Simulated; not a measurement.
C₂H₉BOSi (`CCBO[SiH3]`). Total charge 0; spin multiplicity 1.

```xyz
14

C     0.057    2.220    1.088
C    -0.059    0.702    1.179
B    -0.188   -0.043   -0.189
O     0.205   -1.337   -0.298
Si    0.157   -2.409   -1.555
H     0.054    2.690    2.074
H    -0.770    2.646    0.515
H     0.982    2.518    0.588
H    -0.974    0.440    1.734
H     0.758    0.272    1.768
H    -0.666    0.495   -1.161
H    -0.417   -1.764   -2.765
H    -0.680   -3.564   -1.149
H     1.541   -2.865   -1.828
```

(1) What are the harmonic wavenumbers in cm⁻¹ at PBE0-D4/def2-TZVP (finite differences of forces, unscaled)? (Best estimate.)

(2) Is this a minimum?

(3) Give the ideal-gas thermochemistry at 298.15 K and 1 bar (rigid rotor, harmonic oscillator; point group C1, symmetry number 1).

(4) Rotational constants (cm⁻¹)?

## Answers

(1) Computed: 39, 84, 99, 121, 210, 284, 355, 572, 715, 728, 827, 852, 906, 950, 956, 968, 1013, 1057, 1067, 1152, 1255, 1280, 1406, 1421, 1427, 1493, 1500, 2229, 2244, 2245, 2522, 2996, 3045, 3068, 3114, 3118.

(2) Yes, all 36 modes are real.

(3) Zero-point energy 283.0 kJ/mol; H(298) − E = 306.8 kJ/mol; entropy 370.9 J/(mol·K), of which translation 164.7, rotation 111.5, vibration 94.8; G(298) − E = 196.2 kJ/mol. Modes under 100 cm⁻¹ are hindered rotations or soft bends, so the harmonic entropy is rough.

(4) 0.6635, 0.04448, 0.04329.

Wall times of runs on this molecule (14 atoms): PBE0-D4/def2-TZVP relaxation, 74 s; PBE0-D4/def2-TZVP vibrational analysis, 4 min. They ran on 4 threads (processor not recorded). The program was a development build.
